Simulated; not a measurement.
Values are calculated unless marked as measured or tabulated.
Lr I, configuration [Rn] 5f14 6d0.5 7s2 7p0.5 (fractional occupations, a model configuration). Level of theory: scalar-relativistic Kohn-Sham, PBE, spin-unpolarised, spherical densities, point nucleus (a radial shooting solver on a logarithmic mesh with Libxc functionals). Some entries of the table are withheld. Estimate them.

orbital,occ.,eigenvalue (eV),r(max) (bohr),<1/r> (bohr^-1)
1s,2,-154352.2,0.006451,154.8
2s,2,-30201.18,0.04001,36.47
2p,6,-23827.91,0.03566,27.99
3s,2,(1),0.1145,13.22
3p,6,(2),0.1206,10.90
3d,10,-4947.873,0.09921,(3)
4s,2,-2137.180,0.2538,(4)
4p,6,-1578.564,0.2777,4.888
4d,10,-1114.223,0.2801,4.401
4f,14,-653.8238,0.2385,4.059
5s,2,-500.9107,0.5133,2.694
5p,6,-320.5091,0.5789,2.259
5d,10,-159.2153,0.6430,1.903
6s,2,-72.2676,1.069,1.141
6p,6,-30.9919,1.316,0.8585
5f,14,-12.9310,0.7625,1.346
7s,2,-5.8665,2.865,(5)
6d,0.5,-2.0817,2.072,0.4319
7p,0.5,(6),4.411,0.2246

Answer. 
(1) 3s eigenvalue (eV): -7888.503
(2) 3p eigenvalue (eV): -6166.030
(3) 3d <1/r> (bohr^-1): 9.951
(4) 4s <1/r> (bohr^-1): 5.788
(5) 7s <1/r> (bohr^-1): 0.3681
(6) 7p eigenvalue (eV): -1.4994

Run time: the run behind this took 0.18 s (wall time) on one thread (processor not recorded).
